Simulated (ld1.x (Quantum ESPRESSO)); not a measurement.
## How hard is this radium (Ra) ultrasoft potential?

| Item | Value |
| --- | --- |
| Element | radium |
| Generator | ld1.x (Quantum ESPRESSO) 7.5 |
| Type | ultrasoft |
| Functional | PBE |
| Relativity | scalar-relativistic |
| Frozen core | [Xe] 4f14 5d10 |
| Valence charge | 10 |
| Reference configuration | 6s2 6p6 6d0 7s1 7p1 |
| Partial waves | 6s (bound): rcut 2.35, rcutus 3.20 bohr; 7s (bound): rcut 2.35, rcutus 3.20 bohr; 6p (bound): rcut 3.10, rcutus 4.15 bohr; 7p (bound): rcut 3.10, rcutus 4.15 bohr; 6d (bound, empty): rcut 3.45, rcutus 4.80 bohr; 6d channel at 3.6 Ry: rcut 3.45, rcutus 4.80 bohr; 5f channel at -0.1 Ry: rcut 3.25, rcutus 4.55 bohr; 5f channel at 2.35 Ry: rcut 3.25, rcutus 4.55 bohr |
| Local potential | all-electron potential smoothed inside 3.60 bohr (lloc = -2) |
| Core correction | Bessel-smoothed model core inside 3.25 bohr |
| Augmentation charge | PSQ, inside the norm-conserving radii |

The pseudo-atom Hamiltonian at the reference potential is diagonalised in spherical Bessel functions j_l(qr) that vanish at 20 bohr, with q² up to the cutoff. All-electron valence levels (Ry): 6s -2.6721, 7s -0.2954, 6p -1.3171, 7p -0.1185, 6d -0.1618.

Question: How do the lowest levels (Ry) of each channel move with the cutoff, and are there ghosts?

Answer:

```
cutoff (Ry)     s #1     s #2     s #3     p #1     p #2     d #1    f #1  Σ f·Δε (mRy)
          8  -2.6719  -0.2931  -0.0269  -1.3171  -0.1178  -0.1618  0.0544           3.6
         10  -2.6720  -0.2952  -0.0274  -1.3171  -0.1180  -0.1618  0.0543           1.0
         12  -2.6721  -0.2952  -0.0274  -1.3171  -0.1183  -0.1618  0.0543           0.4
         15  -2.6721  -0.2953  -0.0274  -1.3171  -0.1184  -0.1618  0.0543           0.2
        400  -2.6721  -0.2954  -0.0275  -1.3171  -0.1185  -0.1618  0.0543           0.0
```

Result: no extra level below or beside the all-electron valence levels (s, p, d, f tested); 10 mRy is reached at 8 Ry and 1 mRy at 10 Ry.

Test run stopped at test 1 of 7 (negative rho).

The run behind this took 2.7 s (wall time) on one thread (processor not recorded).
